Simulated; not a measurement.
Rf5+, 99 electrons, occupied as [Rn] 5f13 (the NIST ground configuration).

All-electron calculation, scalar-relativistic Kohn-Sham, PBEsol, spin-polarised, spherical densities, finite nucleus; open shells are filled with parallel spins first (spin-orbit coupling, left out, can overturn this in heavy ions); Fermi nuclear charge, rms radius 5.95 fm (estimated from 0.836 A^(1/3) + 0.57 fm). Program: a radial shooting solver on a logarithmic mesh with Libxc functionals.

Energy parts (eV):
| part | energy |
|---|---|
| total | -1046195.76 |
| kinetic | 1308319.50 |
| electron-nucleus | -2714500.61 |
| Hartree | 375822.03 |
| exchange-correlation | -15836.68 |

Orbitals (lengths in bohr, moments of r in powers of bohr; r(max) is where P^2 peaks):
orbital,occ.,eigenvalue (eV),<r^4>,r(max)
1s down,1,-157656.3,9.873e-08,0.006355
1s up,1,-157656.3,9.873e-08,0.006355
2s up,1,-31029.86,0.00001263,0.03948
2s down,1,-31029.85,0.00001263,0.03948
2p up,3,-24468.94,0.00001338,0.03521
2p down,3,-24468.93,0.00001338,0.03521
3s up,1,-8175.843,0.0004452,0.1130
3s down,1,-8175.659,0.0004451,0.1130
3p up,3,-6402.813,0.0005951,0.1191
3p down,3,-6402.614,0.0005951,0.1191
3d up,5,-5149.478,0.0004699,0.09804
3d down,5,-5149.317,0.0004698,0.09804
4s up,1,-2271.230,0.008492,0.2503
4s down,1,-2271.106,0.008492,0.2503
4p up,3,-1695.236,0.01276,0.2740
4p down,3,-1695.129,0.01276,0.2740
4d up,5,-1217.648,0.01557,0.2764
4d down,5,-1217.528,0.01557,0.2764
4f up,7,-747.2799,0.01512,0.2349
4f down,7,-747.0983,0.01511,0.2349
5s up,1,-583.6859,0.1321,0.5050
5s down,1,-583.1653,0.1320,0.5049
5p up,3,-396.2587,0.2298,0.5693
5p down,3,-395.6199,0.2296,0.5692
5d up,5,-229.0219,0.4244,0.6313
5d down,5,-228.3214,0.4245,0.6311
6s up,1,-134.3017,2.768,1.039
6s down,1,-133.7658,2.783,1.039
6p up,3,-88.0443,6.550,1.255
6p down,3,-87.6790,6.603,1.257
5f up,7,-75.7895,1.693,0.7368
5f down,6,-75.1273,1.713,0.7367

The highest occupied level is 5f down at -75.127 eV. Spin moment in Bohr magnetons: 1. For comparison, the ionisation energy in NIST's Atomic Spectra Database is 77 eV (theoretical). In exact Kohn-Sham theory the highest level is minus the ionisation energy, but local and semilocal functionals leave it too shallow, through self-interaction and a potential that decays too fast; potentials with the right tail come closer.

Timing: the run behind this took 0.34 s of wall time on one thread (processor not recorded).
